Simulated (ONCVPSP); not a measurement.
Tm (Z = 69): ONCV pseudisation with PBE, scalar-relativistic reference atom.

ONCVPSP 4.0.1 input, shortened (lines: element, Z, core and valence counts, functional; n l f; lmax; l rc ep ncon nbas qcut; lloc lpopt rc5 dvloc0; l nproj debl; icmod fcfact rcfact), PBE, scalar-relativistic:

```
  Tm 69.00   10    4        4      upf
    1    0    2.00
    2    0    2.00
    2    1    6.00
    3    0    2.00
    3    1    6.00
    3    2   10.00
    4    0    2.00
    4    1    6.00
    4    2   10.00
    4    3   12.00
    5    0    2.00
    5    1    6.00
    5    2    1.50
    6    0    1.50
    2
    0    2.05    0.00    4    9    5.00
    1    1.35    0.00    4    7    6.00
    2    2.90    0.00    4    8    6.60
    4    5    1.10    0.00
    0    2    3.30
    1    3    2.70
    2    3    2.70
    0    0.00    0.00
```

All-electron outer shells of the reference configuration (PBE, scalar-relativistic, ld1.x):

```tsv
shell	level (eV)	outermost node (bohr)	outermost maximum (bohr)
5s	-57.02	0.59	1.08
5p	-29.80	0.63	1.24
4f	-8.95	–	0.49
6s	-4.32	1.47	3.17
5d	-1.67	0.71	1.90
```

**Question.** Estimate the cutoffs (Ha) at which the residual kinetic energy of the hardest occupied pseudo-wave falls to 1 and 0.1 mHa per electron.

**Answer.** 56 Ha and 77 Ha.

**Question.** Does the potential have ghost states?

**Answer.** No bound ghost flagged; GHOST(+) flagged for p at 314.7 eV.

**Question.** Which valence shell sets the plane-wave cutoff?

**Answer.** 5p: 56 Ha for 1 mHa per electron, against 10 Ha for 5d.

Its largest configuration-test error is +1.7 meV (5s2 5p6 5d1 6s2). 3 of 4 tests not solved or not reliable.

Run time: the ONCVPSP run behind this took 6.9 s of wall time on one thread (processor not recorded).
